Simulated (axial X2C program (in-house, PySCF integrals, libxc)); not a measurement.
Spin–orbit effects down a group: molecules with Si, PBE0

Calculated with an in-house relativistic program for diatomic molecules, spin-free (one-electron X2C) or two-component (2c: spin–orbit coupling with atomic mean-field Coulomb and Gaunt terms, which also bring small scalar terms), in Dyall basis sets with cores contracted in-house; open shells are unrestricted.

Basis sets: Ba dyall-cv3z, Ca dyall-cv3z, Mg dyall-cv3z, Ra dyall-cv3z, Si dyall-v3z, Sr dyall-cv3z.

| molecule | spin-free state | Re (Å) | ωe (cm⁻¹) | De (eV) | 2c state | Re 2c (Å) | ωe 2c (cm⁻¹) | De 2c (eV) |
| --- | --- | --- | --- | --- | --- | --- | --- | --- |
| MgSi | M_S = 1, Λ = 0 | 2.544 | 312.9 | 1.15 | Ω = 1 | 2.545 | 312.7 | 1.15 |
| CaSi | ? | ? | ? | ? | ? | ? | ? | ? |
| SrSi | M_S = 2, Λ = 0 | 2.916 | 232.2 | n/a | Ω = 2 | 2.916 | 232.2 | n/a |
| BaSi | M_S = 1, Λ = 0 | 3.031 | 220.2 | 2.01 | Ω = 1 | 3.030 | 220.3 | 2.01 |
| RaSi | M_S = 1, Λ = 0 | 3.142 | 200.5 | 1.65 | Ω = 1 | 3.135 | 201.7 | 1.66 |

Question: Estimate the 2c Re and ωe of CaSi as the mean of its neighbours in the table.

Answer: Re ≈ 2.731 Å, ωe ≈ 272.4 cm⁻¹. The PBE0 runs give the row below, so the estimate misses by -0.047 Å and -4.6 cm⁻¹.

```json
{"molecule": "CaSi", "spin-free state": "M_S = 1, Λ = 0", "Re (Å)": "2.778", "ωe (cm⁻¹)": "277.0", "De (eV)": "1.68", "2c state": "Ω = 1", "Re 2c (Å)": "2.778", "ωe 2c (cm⁻¹)": "277.0", "De 2c (eV)": "1.68"}
```

Each entry is the lowest single determinant of a limited PBE0 search at one distance. De goes to single-determinant-based atoms at the same level (for ions the charge split of lowest energy) and is withheld (n/a) where an atom does not fit its ground term or J level. Main or longest-lived isotopes. One determinant is a doubtful description, or other states lie close, for MgSi, CaSi, SrSi, BaSi, RaSi; these need not be ground states, and all values refer to the states named. Some open-shell Ω = 0 determinants are out of reach, so the Ω given for MgSi, CaSi, SrSi, BaSi, RaSi need not be the lowest component. With several unpaired electrons the Ω given is that of one determinant, not necessarily of the lowest component. Some light 2c atoms are not at their ground J level, so De misses part of their lowering (0.04 eV or less). The functionals have no current term, which raises determinants with orbital currents.

Time and hardware: 10 timed runs behind this (inputs of 2 atoms) needed 2.5 to 19 s of wall time each (median 5 s), on one thread of Arm Neoverse V1 or Arm Neoverse V2 (where recorded). Some hosts were shared with other jobs.
